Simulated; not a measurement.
Valence configurations of Am III (all share [Rn]). Method: Dirac Kohn-Sham, PBEsol, spin-unpolarised, spherical densities, point nucleus; open shells fill j = l - 1/2 first; computed with a radial shooting solver on a logarithmic mesh with Libxc functionals. Energies are relative to 5f7; eigenvalues in eV.

valence	E (eV)	e(5f5/2)	e(5f7/2)	e(6d3/2)	e(7p1/2)	e(7s1/2)
5f7	0.000	-16.251	-15.092	-	-	-
5f6.5 6d0.5	1.054	-17.919	-16.719	-14.114	-	-
5f6 7s1	2.081	-21.432	-	-	-	-16.391
5f6 6d1	2.617	-19.663	-	-14.760	-	-
5f6.5 7p0.5	2.667	-19.245	-18.038	-	-11.717	-
5f5.5 6d0.5 7s1	5.107	-23.350	-	-16.674	-	-16.784
5f6 7p1	6.348	-22.381	-	-	-12.691	-
5f5 6d2	8.740	-23.441	-	-16.058	-	-
5f5 7s2	9.131	-27.249	-	-	-	-18.091
5f5 6d1 7p1	13.262	-26.249	-	-18.054	-13.200	-

NIST lists [Rn] 5f7 as the ground configuration; this level of theory agrees among the configurations tried. The energies are those of spherical spin-averaged densities, not of single terms.

Time and hardware: 10 timed runs behind this took 0.21 to 0.24 s of wall time each (median 0.23 s), on one thread (processor not recorded).
